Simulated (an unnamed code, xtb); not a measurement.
One start relaxed at several levels (xtb for GFN2-xTB, else the unnamed code in def2-TZVP; the unnamed code runs restricted): tetrasilane (intended: SMILES [SiH3][SiH2][SiH2][SiH3]), torsions set: Si1-Si2-Si3-Si4 = 90 deg, Si2-Si3-Si4-H12 = 120 deg.

```xyz
14

Si     1.2535     1.9766    -1.2411
Si    -0.7651     1.1608    -0.4636
Si    -0.7951    -1.1593    -0.2755
Si    -0.1060    -1.9628     1.7814
H      1.3219     3.4326    -1.3915
H      2.3478     1.6023    -0.3393
H      1.5832     1.4110    -2.5523
H     -1.8719     1.6505    -1.3033
H     -1.0653     1.7443     0.8559
H      0.0776    -1.7158    -1.3261
H     -2.1132    -1.7199    -0.6173
H     -1.1621    -2.7421     2.4343
H      1.0811    -2.8213     1.7480
H      0.2134    -0.8569     2.6909
```
Charge 0, spin multiplicity 1.

Bonds are judged by distance (1.2 times the sum of covalent radii, 1.32 for bridging hydrogen, 1.5 where pieces are held stiffly; atoms across a flat four-ring of two O, N, S or halogen bridges, and doubly bridged s-block atoms, are not joined).

```json
[
 {"level": "GFN2-xTB", "first stationary point": "very flat minimum (lowest mode 16 cm⁻¹; its symmetry is not resolved)", "lowering from it (kcal/mol)": "0.0", "final structure": "same bonds", "point group": "C2", "Si–Si bonds (Å)": "2.313 to 2.326", "Si–H bonds (Å)": "1.464 to 1.474", "lowest mode (cm⁻¹)": "16", "rough cost (core-s, shared machine)": "-"},
 {"level": "PBE", "first stationary point": "minimum", "lowering from it (kcal/mol)": "0.0", "final structure": "same bonds", "point group": "C2", "Si–Si bonds (Å)": "2.350 to 2.352", "Si–H bonds (Å)": "1.497 to 1.500", "lowest mode (cm⁻¹)": "30", "rough cost (core-s, shared machine)": "700"},
 {"level": "PBE0", "first stationary point": "minimum", "lowering from it (kcal/mol)": "0.0", "final structure": "same bonds", "point group": "C2", "Si–Si bonds (Å)": "?", "Si–H bonds (Å)": "?", "lowest mode (cm⁻¹)": "30", "rough cost (core-s, shared machine)": "2000"}
]
```

Problem. Estimate the withheld PBE0 entries.

Solution. 
- PBE0, Si–Si bonds (Å): 2.341 to 2.343
- PBE0, Si–H bonds (Å): 1.488 to 1.491

GFN2-xTB: Another start of this set ends 0.17 kcal/mol lower at this level (same bonds; that end against this one: another conformation, Si–Si–Si–Si torsions 179° against 61°; C2).
PBE: Another start of this set ends 0.23 kcal/mol lower at this level (same bonds; that end against this one: another conformation, Si–Si–Si–Si torsions 180° against 62°; C2h).
PBE0: Another start of this set ends 0.21 kcal/mol lower at this level (same bonds; that end against this one: another conformation, Si–Si–Si–Si torsions 180° against 62°; C2h).
